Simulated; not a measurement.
A relaxation, step by step

C2H7BFN, closed shell, PBE0-D4/def2-TZVP. Settings:

```yaml
hamiltonian: {xc: pbe0, dispersion: d4}
relax: {f_tol: 0.005, max_steps: 200}
```

Start, a step off a saddle point along its unstable mode:

B1  (-0.326, -0.489, -0.909)
F2  (1.252, -1.293, -1.819)
N3  (0.058, -0.273, 0.424)
C4  (-0.728, 0.028, 1.563)
C5  (0.613, 0.699, -0.528)
H6  (1.281, -0.592, -1.655)
H7  (-1.170, -0.870, -1.578)
H8  (-1.236, -0.879, 1.888)
H9  (-1.475, 0.799, 1.338)
H10  (-0.089, 0.382, 2.364)
H11  (0.105, 1.656, -0.650)
H12  (1.715, 0.834, -0.439)
(Å)

| step | energy less the last (meV) | largest force component (eV/Å) |
| --- | --- | --- |
| 1 | 3174.0 | 27.339 |
| 2 | 579.7 | 0.922 |
| 3 | 504.4 | 0.666 |
| 4 | 374.6 | 1.108 |
| 5 | 285.1 | 1.385 |
| 6 | 239.9 | 1.675 |
| 7 | 163.6 | 0.830 |
| 8 | 140.6 | 1.190 |
| 9 | 63.2 | 0.610 |
| 10 (rejected trial) | 128.4 | 2.807 |
| 11 | 38.3 | 0.151 |
| 12 | 26.9 | 0.192 |
| 13 | 24.9 | 0.534 |
| 14 | 13.4 | 0.222 |
| 15 | 9.3 | 0.173 |
| 16 | 3.9 | 0.082 |
| 17 (rejected trial) | 7.5 | 0.613 |
| 18 | 2.2 | 0.225 |
| 19 | 0.8 | 0.111 |
| 20 | 0.3 | 0.028 |
| 21 | 0.1 | 0.013 |
| 22 | 0.0 | 0.013 |
| 23 | 0.0 | 0.009 |
| 24 | 0.0 | 0.004 |

Step 8, positions (Å) and forces (eV/Å):

| atom | x | y | z | Fx | Fy | Fz |
| --- | --- | --- | --- | --- | --- | --- |
| B1 | -0.472 | -0.516 | -0.843 | -0.051 | -0.088 | 0.046 |
| F2 | 1.968 | -1.277 | -2.411 | -1.017 | 1.190 | 0.700 |
| N3 | -0.296 | -0.140 | 0.431 | -0.322 | 0.319 | 0.051 |
| C4 | -0.842 | 0.150 | 1.725 | 0.085 | -0.087 | -0.061 |
| C5 | 0.529 | 0.649 | -0.493 | 0.128 | -0.012 | 0.111 |
| H6 | 1.392 | -0.614 | -2.001 | 0.985 | -1.102 | -0.690 |
| H7 | -1.133 | -1.155 | -1.583 | 0.048 | -0.092 | -0.035 |
| H8 | -1.491 | -0.675 | 2.035 | 0.060 | 0.094 | -0.036 |
| H9 | -1.435 | 1.075 | 1.700 | 0.091 | -0.087 | -0.012 |
| H10 | -0.047 | 0.271 | 2.468 | -0.039 | -0.024 | -0.060 |
| H11 | 0.221 | 1.684 | -0.677 | 0.001 | -0.099 | 0.015 |
| H12 | 1.605 | 0.549 | -0.350 | 0.031 | -0.012 | -0.029 |

Last step (24):

B1  (-0.349, -0.811, -0.676)
F2  (1.707, -0.476, -2.981)
N3  (-0.444, -0.106, 0.451)
C4  (-0.960, 0.298, 1.714)
C5  (0.667, 0.371, -0.370)
H6  (1.242, -0.354, -2.178)
H7  (-0.791, -1.691, -1.329)
H8  (-1.815, -0.325, 1.977)
H9  (-1.278, 1.344, 1.683)
H10  (-0.196, 0.198, 2.491)
H11  (0.549, 1.365, -0.806)
H12  (1.668, 0.188, 0.024)
(Å)

Hardware: 4 CPU threads of an Arm Neoverse V2, shared host. Wall time about 54 s.
